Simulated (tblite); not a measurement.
A tight-binding relaxation on `FC(F)(F)[Si@H](CCl)C1CC1`.

Computed with GFN2-xTB geometry optimisation, gas phase (tblite 0.8.0). Start geometry: from a force field or distance geometry. The input is one job of a driver script: a line of settings, then coordinates in Å.

Command:
```bash
OMP_NUM_THREADS=1 python probes_run.py task.json out
```

Input:
```
{"job": {"kind": "relax", "xc": "GFN2-xTB", "basis": "xTB"}, "charge": 0, "multiplicity": 1}
F      2.312600     2.103800    -1.097800
C      1.178500     1.394400    -1.370400
F      1.484400     0.566200    -2.397800
F      0.238000     2.269200    -1.796800
Si     0.637100     0.433200     0.112400
C      2.053200    -0.654700     0.603800
Cl     1.669300    -1.502700     2.113600
C     -0.924100    -0.594100    -0.230100
C     -1.814700    -0.962400     0.927600
C     -2.277100     0.064600    -0.072700
H      0.311200     1.351200     1.239700
H      2.962400    -0.073800     0.784200
H      2.270800    -1.406500    -0.145300
H     -0.806900    -1.324400    -1.033400
H     -2.307900    -1.921700     0.914700
H     -1.586900    -0.612000     1.940200
H     -2.342100     1.099400     0.259800
H     -3.066400    -0.223300    -0.763300
```

**Question.** What does the run print?

**Answer.** 
```
step      E/eV     max force
  0    -958.34496    3.161
  1    -958.49048    1.063
  2    -958.53311    0.444
  3    -958.55785    0.461
  4    -958.56952    0.310
  5    -958.57783    0.228
  6    -958.58306    0.176
  7    -958.58641    0.153
  8    -958.58877    0.144
  9    -958.59075    0.111
... (96 lines left out)
106    -958.61129    0.013
107    -958.61133    0.015
108    -958.61137    0.016
109    -958.61141    0.018
110    -958.61144    0.013
111    -958.61146    0.014
112    -958.61149    0.016
113    -958.61152    0.018
114    -958.61156    0.011
115    -958.61158    0.009
```

«max force» is the largest atomic force in eV/Å.

**Question.** From which step on does the largest force stay under 0.1 eV/Å, and how much energy is left to gain from there?

**Answer.** From step 12 (0.085 eV/Å), 16.6 meV above the end.

In short: energy lowered by 6.1 kcal/mol over 115 steps; largest atomic force 0.009 eV/Å at the end.

**Question.** Give the final coordinates.

**Answer.** 0.276 Å rms from the input after alignment:
```
atom  x, y, z in Å
F1     2.4698    1.8432   -1.3358
C2     1.2285    1.3320   -1.4689
F3     1.3033    0.4364   -2.4758
F4     0.4568    2.3375   -1.9197
Si5    0.5704    0.5297    0.1867
C6     2.0179   -0.5884    0.7423
Cl7    1.5801   -1.3809    2.2840
C8    -0.9654   -0.4456   -0.2696
C9    -1.7724   -1.1264    0.8082
C10   -2.3411    0.0546    0.1059
H11    0.3779    1.6401    1.1195
H12    2.9351   -0.0315    0.9274
H13    2.2374   -1.3872    0.0347
H14   -0.9192   -0.9779   -1.2153
H15   -2.1774   -2.1028    0.5909
H16   -1.4524   -1.0104    1.8316
H17   -2.4189    0.9854    0.6455
H18   -3.1394   -0.1012   -0.6033
```

**Question.** How long does this job take on Arm Neoverse N1, one thread, no GPU, shared host with 64 logical CPUs at a one-minute load of 62?

**Answer.** About 1.8 s.
Labels such as C1 count atoms from 1, the log's own numbers from 0.
